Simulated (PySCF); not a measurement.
PySCF was given this input:
```python
from pyscf import gto, scf, mcscf
import numpy

mol = gto.M(
    atom='''
Si   -0.388997   -0.582849   -0.435169
C    -1.789649    0.158937    0.609260
C     1.176884    0.312982   -0.016828
C     2.191127    0.897125    0.257723
H    -0.657433   -0.395869   -1.867185
H    -0.204486   -2.004950   -0.116931
H    -1.588766    0.052795    1.671885
H    -1.916880    1.218406    0.404008
H    -2.735984   -0.333195    0.401725
H     3.079340    1.408432    0.497929
''',
    basis='6-31g',
    charge=0,
    spin=0,
    verbose=4,
)

mf = scf.RHF(mol)
mf.kernel()
mc = mcscf.CASSCF(mf, 6, 6)
mc.fix_spin_(ss=0.0)
mc.kernel()
occ = numpy.linalg.eigvalsh(mc.fcisolver.make_rdm1(mc.ci, mc.ncas, mc.nelecas))[::-1]
ss = mc.fcisolver.spin_square(mc.ci, mc.ncas, mc.nelecas)[0]
print('natural occupations', occ.round(4), ' <S^2>', round(ss, 4))
```

Question: What SCF-reference dipole moment does CASSCF(6,6)/6-31G (PySCF) give?

Answer: 0.51 D

Question: Estimate the SCF-reference Mulliken (on the basis functions themselves) charges in atom order that CASSCF(6,6)/6-31G returns for this input.

Answer: Si1 1.14, C2 -0.86, C3 -0.35, C4 -0.43, H5 -0.19, H6 -0.19, H7 0.19, H8 0.19, H9 0.18, H10 0.32

Question: What SCF-reference HOMO energy does CASSCF(6,6)/6-31G give?

Answer: -10.63 eV

Question: Estimate the SCF-reference HOMO-LUMO gap that CASSCF(6,6)/6-31G returns for this input.

Answer: 14.61 eV

Question: Estimate the natural occupations of the active orbitals that CASSCF(6,6)/6-31G returns for this input.

Answer: 1.98, 1.94, 1.94, 0.07, 0.07, 0.02

Question: What total energy does CASSCF(6,6)/6-31G give?

Answer: -405.9657 Eh
